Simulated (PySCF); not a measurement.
Job file and geometry (Å, from GFN2-xTB) of an NMR shielding run on SMILES [GeH3][CH2][GeH2][BH]C=C, C₃H₁₁BGe₂, GIAO PBE0/pcSseg-1 NMR shielding, non-relativistic, gas phase (PySCF); density fitting, a coarse starting grid and PySCF grid level 2 are the driver's defaults:

```
$ OMP_NUM_THREADS=1 python probes_run.py task.json out

{"job": {"kind": "nmr", "xc": "PBE0", "basis": "pcSseg-1"}, "charge": 0, "multiplicity": 1}
C      3.353765    -0.350925     0.578689
C      2.559478     0.630118     1.013699
B      1.071570     0.737750     0.642262
Ge     0.021973    -0.790555    -0.143658
C     -1.890554    -0.830901     0.392219
Ge    -2.844256     0.802926    -0.112521
H      4.411492    -0.391601     0.792164
H      2.960664    -1.151774    -0.031364
H      3.021612     1.409193     1.613310
H      0.530800     1.766104     0.801388
H     -0.011689    -0.763952    -1.655864
H      0.526414    -2.199800     0.111023
H     -2.378986    -1.686928    -0.072836
H     -1.965792    -0.969175     1.471376
H     -2.370239     2.000048     0.649167
H     -4.317201     0.681720     0.155769
H     -2.686048     1.119779    -1.565269
```

Task: What does the program print?

Result: 
```
coarse grid: 62744 points
cycle   1  E = -4298.4585935426  dE = -1.027e+00  |g| = 1.215e+00  |ddm| = 3.786e+00
cycle   2  E = -4298.4122314604  dE =  4.636e-02  |g| = 1.217e+00  |ddm| = 1.150e+00
cycle   3  E = -4298.5590813012  dE = -1.468e-01  |g| = 1.491e-01  |ddm| = 7.670e-01
cycle   4  E = -4298.5626505486  dE = -3.569e-03  |g| = 7.274e-02  |ddm| = 1.619e-01
cycle   5  E = -4298.5639597006  dE = -1.309e-03  |g| = 1.083e-02  |ddm| = 6.053e-02
cycle   6  E = -4298.5639897084  dE = -3.001e-05  |g| = 4.292e-03  |ddm| = 1.341e-02
cycle   7  E = -4298.5639945781  dE = -4.870e-06  |g| = 8.726e-04  |ddm| = 4.351e-03
final grid: 130000 points
cycle   8  E = -4298.5640244613  dE =  3.901e-09  |g| = 1.062e-03  |ddm| = 2.635e-03
cycle   9  E = -4298.5640243073  dE =  1.540e-07  |g| = 1.390e-03  |ddm| = 2.268e-03
cycle  10  E = -4298.5640247336  dE = -4.263e-07  |g| = 1.338e-04  |ddm| = 1.201e-03
cycle  11  E = -4298.5640247391  dE = -5.425e-09  |g| = 3.462e-05  |ddm| = 1.622e-04
cycle  12  E = -4298.5640247393  dE = -2.765e-10  |g| = 6.125e-06  |ddm| = 2.877e-05
converged SCF energy = -4298.5640247393

GIAO shielding tensors (ppm)
atom      isotropic    diamagn.    paramagn.     s11        s22        s33       span
  0 C       25.343     255.440    -230.098    -88.280      7.027    157.282    245.562
  1 C       32.455     257.737    -225.281    -93.622      9.732    181.255    274.876
  2 B        5.939     194.434    -188.495    -91.769    -17.986    127.572    219.341
  3 Ge    1580.286    2759.096   -1178.809   1473.820   1554.809   1712.230    238.410
  4 C      201.414     254.200     -52.787    198.124    200.472    205.644      7.520
  5 Ge    1558.136    2754.852   -1196.715   1470.541   1508.240   1695.628    225.086
  6 H       24.454      27.080      -2.626     21.958     24.693     26.711      4.753
  7 H       24.786      33.073      -8.287     20.615     23.907     29.835      9.221
  8 H       23.669      29.434      -5.765     20.863     23.618     26.527      5.664
  9 H       22.566      31.703      -9.136     13.032     24.674     29.993     16.961
 10 H       27.884      31.714      -3.830     20.483     24.667     38.502     18.019
 11 H       27.538      31.749      -4.211     19.837     23.604     39.174     19.337
 12 H       31.520      30.863       0.656     24.405     29.441     40.713     16.309
 13 H       31.706      31.581       0.126     25.305     29.413     40.401     15.097
 14 H       27.823      29.437      -1.614     20.715     23.139     39.614     18.900
 15 H       27.850      28.184      -0.335     20.877     22.264     40.407     19.531
 16 H       28.146      29.309      -1.163     21.190     23.839     39.410     18.220
```

Relativistic effects, spin–orbit coupling among them, are left out; they matter for Ge and for the light atoms bonded to it.

Size and cost of the density-fitted run: 205 basis functions, 39 s wall time on 1 thread of an Arm Neoverse V2, shared host; peak memory 0.86 GiB.
